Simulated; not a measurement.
Consider the redistribution: `C[CH2][Al]([OH])[OH]` + `C/C=[CH]/[AlH2]` → `[CH3][Al]([OH])[OH]` + `CC/C=[CH]/[AlH2]`.

Isolated molecules relaxed with PBE0-D4/def2-TZVP; ΔE leaves out vibrations. CCSD(T)/CBS adds triple-zeta CCSD(T) − MP2 to the extrapolated MP2 energy (def2 sets, frozen cores). Double bonds are as drawn, so ΔE can hold a change between cis and trans. Functionals use def2-TZVPP. One conformer a species, not always the lowest.

(1) Is it downhill or uphill in electronic energy at CCSD(T)/CBS, and by how much? (Best estimate.)

(2) What do these levels give: PBE0-D4, ωB97M-V, PBE, r2SCAN, PBE0, SCS-MP2/def2-QZVPP? (An estimate is asked.)

Largest T1 diagnostic among the species: 0.012.

Results:

(1) Computed: Downhill: ΔE = -0.19 eV.

(2) The calculation gave: PBE0-D4 -0.16, ωB97M-V -0.18, PBE -0.15, r2SCAN -0.17, PBE0 -0.16, SCS-MP2/def2-QZVPP -0.19 eV.

Wall times of runs on species here: CCSD(T)/def2-TZVPP single point (4 runs), 37 s to 5.4 min each. They ran on 2 to 4 threads of Arm Neoverse V1 or Arm Neoverse V2. Shared hosts; development build.
